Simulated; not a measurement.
Reactions of Cl2H6N2OSi2 (`N[SiH2]O[Si](N)(Cl)Cl`).

Calculated with an electronic-structure code (gas phase, PBE0-D4/def2-TZVP geometries, no zero-point term in ΔE). CCSD(T)/CBS adds triple-zeta CCSD(T) − MP2 to the extrapolated MP2 energy (def2 sets, frozen cores). This one scheme is used for every species. DFT in def2-TZVPP. Elements past krypton have def2 core potentials. For Ge, In, Sn outer-core shells are correlated without core-valence functions, which leaves a few kJ/mol of doubt a bond. Scalar relativity is left out up to krypton. Each species was taken in one conformer, which may not be the lowest. Close contacts that the SMILES don't draw, and that count in the energies: In···N 2.39 Å in `N[SiH2][NH][InH2]`.

| reaction | MP2/CBS(def2) (kJ/mol) | ωB97X-V (kJ/mol) | r2SCAN-D4 (kJ/mol) |
| --- | --- | --- | --- |
| `N[SiH2]O[Si](N)(Cl)Cl` + `BO` → `BO[SiH2]N` + `N[Si](O)(Cl)Cl` | 28 | 28 | 28 |
| `N[SiH2]O[Si](N)(Cl)Cl` + `[NH2][InH2]` → `N[SiH2][NH][InH2]` + `N[Si](O)(Cl)Cl` | 29 | 39 | 37 |
| `N[SiH2]O[Si](N)(Cl)Cl` + `N[SiH](F)CO` → `N[SiH](F)[Si](N)(Cl)Cl` + `N[SiH2]OCO` | 192 | 173 | 175 |
| `N[SiH2]O[Si](N)(Cl)Cl` + CH₃OH → `CO[SiH2]N` + `N[Si](O)(Cl)Cl` | 22 | 21 | 20 |
| `N[SiH2]O[Si](N)(Cl)Cl` + `[F][GeH3]` → `N[Si](F)(Cl)Cl` + `N[SiH2][O][GeH3]` | 5 | 9 | 8 |
| `N[SiH2]O[Si](N)(Cl)Cl` + `[OH][SnH3]` → `N[SiH2][O][SnH3]` + `N[Si](O)(Cl)Cl` | 1 | 3 | 2 |
| `N[SiH2]O[Si](N)(Cl)Cl` + `N[SiH](O)F` → `N[SiH2]O[SiH](N)F` + `N[Si](O)(Cl)Cl` | 6 | 5 | 5 |

**Question.** Give the CCSD(T)/CBS values in the same order. (Best estimate.)

**Answer.** The program gave: 28, 30, 183, 22, 4, 0, 5 kJ/mol.

Largest T1 diagnostic: 0.016, for `[NH2][InH2]`.

Wall-clock times of runs on species here (5 to 13 atoms): PBE0-D4/def2-TZVPP single point (18 runs), 0.65 to 5.5 s each on 2 to 4 threads, plus one NVIDIA H100 GPU for 3 of the runs; PBE0-D4/def2-TZVP vibrational analysis (10 runs), 13 s to 4.5 min each on 2 to 4 threads. They ran on various AMD EPYC and Arm Neoverse processors (where recorded). Some hosts and some GPUs were shared with other jobs. The program was a development build.
